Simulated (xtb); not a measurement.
Cl3La, charge +2, singlet, geometry from GFN2-xTB of the parent state (such geometries of metal compounds can be far from the true shape) (a state made from the parent by changing its charge).

The xtb input:
```
$ xtb mol.xyz --gfn 0 --chrg 2 --uhf 0 --json

# file mol.xyz
4

La     0.19334028    -0.19046844    -0.61524174
Cl    -1.96926279    -0.82209264     0.45709470
Cl    -0.10301305     2.17690188     0.11512742
Cl     1.42401726    -0.71617979     1.49064724
```

Q: Predict the total energy from GFN0-xTB run with xtb.

A: -10.2726 Eh

Q: What is the computed partial charges in atom order (GFN0-xTB)?

A: La1 1.66, Cl2 0.11, Cl3 0.11, Cl4 0.11

Q: Estimate the HOMO-LUMO gap that GFN0-xTB returns for this input.

A: 0.00 eV. The HOMO and LUMO are a degenerate pair, each holding 1.20 electrons under thermal smearing, so this is not a true closed-shell singlet, and the zero is not an excitation energy. The energy and charges above belong to the same smeared state.
